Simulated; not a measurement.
A set of 12 reactions (group exchange), with CCSD(T)/CBS values in kJ/mol:

```csv
reaction,ΔE
`CC#CC` + `CC` → `CC#CCC` + CH₄,-7.9
`CC(C)[NH][Hf]([Cl])([Cl])[Cl]` + CH₄ → `[CH3][Hf]([Cl])([Cl])[Cl]` + `CC(C)N`,127.6
`CC[SiH2][AlH2]` + `C#CSC` → `CC[SiH3]` + `CSC#[C][AlH2]`,-77.8
`CO[SiH](C)S` + `OCCO[SiH3]` → `CO[SiH]([SiH3])S` + `COCCO`,177.5
`CC[SiH2][AlH2]` + `C=C(S)I` → `CC[SiH2]I` + `C=[C]([AlH2])S`,-161.3
`F[SiH]([SiH3])[SiH3]` + `F[CH]1[CH2][AlH]1` → `F[CH]1[CH2][Al]1[SiH3]` + `F[SiH2][SiH3]`,-18.8
`B[Si](Cl)(Cl)Cl` + `[CH3][Ga]([CH3])[F]` → `B[CH2][Ga]([CH3])[F]` + `Cl[SiH](Cl)Cl`,-53.4
`P[SiH2][AlH][Cl]` + `C#N` → `N#C[SiH2]P` + `[AlH2][Cl]`,-26.3
`CCCCN` + `B[TeH]` → `NCB[TeH]` + `CCC`,-31.6
`CCCCN` + GeH₄ → `NC[CH2][GeH3]` + `CC`,-25.2
`[NH2][GaH][Br]` + `CC(F)OC(F)F` → `CC(F)[O][GaH][NH2]` + `FC(F)Br`,106.1
`CO[CH2][AlH][SiH3]` + `[GaH3]` → `CO[CH2][GaH2]` + `[AlH2][SiH3]`,2.5
```

Calculated with an electronic-structure code (gas phase, PBE0-D4/def2-TZVP geometries, no zero-point term in ΔE). CBS: MP2 limit from def2 TZ/QZ plus the TZ coupled-cluster correction, frozen cores. This one scheme is used for every species. Functionals use def2-TZVPP. Elements past krypton have def2 core potentials. For Br, Ga, Ge, Hf, I, Te outer-core shells are correlated without core-valence functions, which leaves a few kJ/mol of doubt a bond. Scalar relativity is left out up to krypton. One conformer a species, not always the lowest.

**Question.** Give the mean, mean absolute and largest difference (level minus CCSD(T)/CBS, kJ/mol) for: PBE0-D4, ωB97X-V, ωB97M-V, B2PLYP, PBE, PBE0, MP2/def2-TZVPP, SCS-MP2/def2-TZVPP, CCSD(T)/def2-TZVPP, MP2/def2-QZVPP, SCS-MP2/def2-QZVPP, HF/CBS(def2), MP2/CBS(def2), CCSD/CBS(def2). (Estimate.)

**Answer.** Computed: 
| level | mean | mean absolute | largest |
| --- | --- | --- | --- |
| PBE0-D4 | 1.9 | 6.1 | -18.5 |
| ωB97X-V | 1.2 | 3.3 | -8.4 |
| ωB97M-V | 0.0 | 4.1 | 7.9 |
| B2PLYP | -1.7 | 2.3 | -8.5 |
| PBE | -0.4 | 8.8 | -27.7 |
| PBE0 | 0.2 | 6.4 | -18.4 |
| MP2/def2-TZVPP | -1.0 | 4.7 | 11.3 |
| SCS-MP2/def2-TZVPP | -1.2 | 4.0 | -11.1 |
| CCSD(T)/def2-TZVPP | 0.8 | 2.2 | 5.1 |
| MP2/def2-QZVPP | -1.5 | 4.9 | 12.3 |
| SCS-MP2/def2-QZVPP | -1.7 | 4.0 | -10.9 |
| HF/CBS(def2) | -2.2 | 11.1 | 30.6 |
| MP2/CBS(def2) | -1.7 | 5.2 | 13.0 |
| CCSD/CBS(def2) | -0.2 | 1.9 | -4.4 |

The largest T1 diagnostic in the set is 0.015, for `B[TeH]` (customary mark 0.02).

CCSD(T)/CBS is a level of theory with its own doubt, and the functionals carry their triple-zeta basis error, so these figures describe this set and don't rank the functionals.

Wall-clock times of runs on species here (3 to 16 atoms): PBE0-D4/def2-TZVPP single point (44 runs), 0.25 to 14 s each on 2 to 5 threads, plus one NVIDIA H100 GPU for 4 of the runs; CCSD(T)/def2-QZVPP single point (9 runs), 3.6 s to 7.5 min each on 2 to 4 threads, plus one NVIDIA H100 GPU for 2 of the runs; PBE0-D4/def2-TZVP relaxation (44 runs), 0.85 s to 4.1 min each on 2 to 5 threads, plus one NVIDIA H100 GPU for 5 of the runs; PBE0-D4/def2-TZVP vibrational analysis (31 runs), 1.7 s to 10 min each on 2 to 5 threads, plus one NVIDIA H100 GPU for 2 of the runs. They ran on various AMD EPYC, Arm Neoverse and Intel Xeon processors (where recorded). Some hosts and some GPUs were shared, so the times are rough. The program was a development build.
